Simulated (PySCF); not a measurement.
O2Si, charge -1, doublet, at a GFN2-xTB geometry (a state made from the parent by changing its charge; the spin is typed, not shown lowest) (in this run its highest filled SCF level lies above zero, so its values depend strongly on the basis, on diffuse functions most of all). Base run: PySCF with TPSS/6-311G**.

PySCF was given this input:
```python
from pyscf import gto, scf, dft

mol = gto.M(
    atom='''
O    -1.386605    0.363772   -0.184258
Si   -0.025576   -0.272681    0.199690
O     1.431363    0.113419   -0.165199
''',
    basis='6-311g**',
    charge=-1,
    spin=1,
    verbose=4,
)

mf = dft.UKS(mol)
mf.xc = 'tpss'
mf.kernel()
```

Each row names what was changed in the base input (with any setting that the change needs).

| change | ΔE vs base (eV) | <S^2> | SCF cycles | outcome |
|---|---|---|---|---|
| base | 0.00 | 0.753 | 12 | converged |
| charge = -1; multiplicity = 4; reference = restricted open-shell | - | - | 50 | not converged |
| charge = 0; multiplicity = 3 | 3.77 | 2.008 | 11 | converged |
| charge = -1; multiplicity = 4 | - | - | 15 | not converged |
| reference = restricted open-shell | 0.03 | 0.750 | 11 | converged |
| charge = -1; multiplicity = 6 | 11.48 | 8.757 | 14 | converged |
| charge = 1; multiplicity = 2 | 13.96 | 0.805 | 13 | converged |
| charge = -1; multiplicity = 6; reference = restricted open-shell | 11.58 | 8.750 | 15 | converged |
| charge = -2; multiplicity = 1 | 5.50 | 0.000 | 11 | converged |
| charge = 0; multiplicity = 1 | 2.44 | 0.000 | 11 | converged |

Open shells are given as the SCF converged; they aren't shown to be the lowest states, and a large step between rows can be another state.

All states are at the same geometry, so the differences are vertical. Another spin state of an ion may lie lower. Anions depend strongly on diffuse functions, and one that lies above the neutral species isn't bound at this level. A row whose <S^2> is well above S(S+1) is a mixture of spin states.
